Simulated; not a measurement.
Calculated with an electronic-structure code (gas phase, PBE0-D4/def2-TZVP geometries, no zero-point term in ΔE). CCSD(T)/CBS adds triple-zeta CCSD(T) − MP2 to the extrapolated MP2 energy (def2 sets, frozen cores). This one scheme is used for every species. Each species was taken in one conformer, which may not be the lowest.

`CC/C=[CH]/[AlH2]` + H₂ → `C=[CH][AlH2]` + `CC`  (hydrogenolysis of a C–C bond)

```csv
species,SCS-MP2/def2-QZVPP energy (Eh)
`CC/C=[CH]/[AlH2]`,-399.50156
H₂,-1.17321
`C=[CH][AlH2]`,-321.02201
`CC`,-79.66948
```

(1) Work out ΔE.

Largest T1 diagnostic among the species: 0.011.

## Answers

(1) ΔE = (-321.02201) + (-79.66948) − (-399.50156) − (-1.17321) = -0.01672 Eh = -43.9 kJ/mol. CCSD(T)/CBS gives -43.6 kJ/mol.

In def2-TZVPP, CCSD(T) changes the Hartree–Fock value by +22.6 kJ/mol (the triples alone add +5.1 kJ/mol) and MP2 changes it by +29.3 kJ/mol. The D4 term adds +10.7 kJ/mol with B3LYP and +6.1 kJ/mol with PBE0; it sums over pairs of atoms, weighted by their polarisabilities, and B3LYP, whose exchange is more repulsive, gets the larger term.

B3LYP here is the variant with VWN-RPA as its local correlation; programs differ in this.

Wall-clock times of runs on species here (2 to 14 atoms): PBE0-D4/def2-TZVPP single point (4 runs), 0.05 to 3.4 s each on 2 to 4 threads; CCSD(T)/def2-QZVPP single point (2 runs), 0.15 s to 4.8 min each on 2 threads. The processor was Arm Neoverse V1 (where recorded). Some hosts were shared, and the program was a development build.
